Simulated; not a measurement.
CH₇NSiTe (`C[Te][SiH2]N`). Charge 0, multiplicity 1. Te takes the def2 core potential.

Z-matrix (Å, degrees):
```
C
Te 1 2.150
H 1 1.087 2 109.7
H 1 1.088 2 107.3 3 119.8
H 1 1.088 2 108.4 3 -121.2
Si 2 2.481 1 93.7 3 79.2
N 6 1.715 2 109.5 1 54.7
H 6 1.486 2 113.0 1 -62.3
H 6 1.491 2 103.8 1 -179.9
H 7 1.007 6 120.6 2 -151.5
H 7 1.007 6 121.2 2 57.9
```

**Question.** List the harmonic frequencies (cm⁻¹, unscaled) at PBE0-D4/def2-TZVP. (Estimate.)

**Answer.** The calculation gave: 71, 104, 117, 155, 265, 329, 364, 525, 541, 667, 798, 850, 857, 870, 906, 952, 1252, 1456, 1465, 1570, 2184, 2217, 3081, 3187, 3192, 3604, 3705.

**Question.** Is this a minimum?

**Answer.** Yes, all 27 modes are real.

**Question.** Give the ideal-gas thermochemistry at 298.15 K and 1 bar (rigid rotor, harmonic oscillator; point group C1, symmetry number 1).

**Answer.** Zero-point energy 211.0 kJ/mol; H(298) − E = 234.0 kJ/mol; entropy 372.9 J/(mol·K), of which translation 174.2, rotation 115.8, vibration 82.9; G(298) − E = 122.8 kJ/mol. Modes under 100 cm⁻¹ are hindered rotations or soft bends, so the harmonic entropy is rough.

Wall times of runs on this molecule (11 atoms): PBE0-D4/def2-TZVP relaxation, 46 s; PBE0-D4/def2-TZVP vibrational analysis, 2.6 min. They ran on 4 threads of Arm Neoverse V2. The hosts were shared with other jobs. The program was a development build.
